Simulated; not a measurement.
Reactions of C$_{3}$H$_{7}$NSi (`C[SiH2]C1C=N1`).

Gas-phase electronic energies from the program, PBE0-D4/def2-TZVP geometries. CCSD(T)/CBS adds triple-zeta CCSD(T) − MP2 to the extrapolated MP2 energy (def2 sets, frozen cores). This one scheme is used for every species, atoms too. No spin–orbit coupling; open shells (•) take unrestricted orbitals. Spin–orbit coupling would lower the free atoms: a little for C, Si. Bonds to As are less sure, by a few kJ/mol each and by 10 to 20 or more in all where they break to atoms, as the def2 sets lack core-valence functions. Scalar relativity is left out up to krypton. One conformer a species, not always the lowest.

**Question.** Order these by ΔE at CCSD(T)/CBS, lowest first. (Estimate.)
A. `C[SiH2]C1C=N1` + `[AlH2][B]([SiH3])[SiH3]` → `C[SiH2][B]([AlH2])[SiH3]` + `[SiH3]C1C=N1`
B. `C[SiH2]C1C=N1` + `CSCF` → `C[SiH2]SCF` + `CC1C=N1`
C. `C[SiH2]C1C=N1` → `C=C1[SiH2]N1C`
D. `C[SiH2]C1C=N1` + `[AsH3]` → `C[SiH2][AsH2]` + `C1=NC1`
E. `C[SiH2]C1C=N1` → 3 C• + 7 H• + N• + Si•
F. `C[SiH2]C1C=N1` + `CC([SiH3])=S` → `C[SiH2]C(C)=S` + `[SiH3]C1C=N1`
G. `C[SiH2]C1C=N1` → `C[SiH](C)C#N`
H. `C[SiH2]C1C=N1` → `C=C[SiH]1CN1`

**Answer.** G (-265.5 kJ/mol), B (-80.2 kJ/mol), H (-59.6 kJ/mol), D (-36.8 kJ/mol), C (-13.8 kJ/mol), F (-4.5 kJ/mol), A (+5.9 kJ/mol), E (+4518.8 kJ/mol).

Largest T1 diagnostic: 0.016, for `CC([SiH3])=S`.

Wall-clock times of runs on species here (4 to 15 atoms): PBE0-D4/def2-TZVP relaxation (15 runs), 1.4 to 60 s each; PBE0-D4/def2-TZVP vibrational analysis (11 runs), 4.7 s to 3.8 min each. They ran on 2 to 4 threads of various Arm Neoverse and Intel Xeon processors (where recorded). Some hosts were shared, and the program was a development build.
